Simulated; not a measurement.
The gradient vanishes at this geometry of diphosphane (point group D2h).

```xyz
6

P     -1.0734     0.0000     0.0000
P      1.0734     0.0001     0.0000
H     -1.7521     1.2152     0.0000
H     -1.7520    -1.2154     0.0000
H      1.7521    -1.2152     0.0000
H      1.7520     1.2154     0.0000
```
Charge 0, spin multiplicity 1.

Minimum or saddle, according to PBE/def2-TZVP, restricted?

Saddle of order 3, 1162i, 975i, 845i cm⁻¹. Vibrational wavenumbers (cm⁻¹): 1162i, 975i, 845i, 424, 511, 657, 915, 995, 2539, 2542, 2594, 2603. The lowest imaginary mode moves mainly H4, H3, H6, H5. Stepping along it and relaxing lowers the energy by 73.6 kcal/mol: the bonds are kept (that point against this one: P–P 2.29 against 2.15 Å; sorted bond angles differing by up to 30°; H–P–P–H torsions 0/92° against 0/180°), and the point group is then C2v (first-order saddle, 274i cm⁻¹). Further pushes lead 4.15 kcal/mol lower still, to a minimum (same bonds; C2).
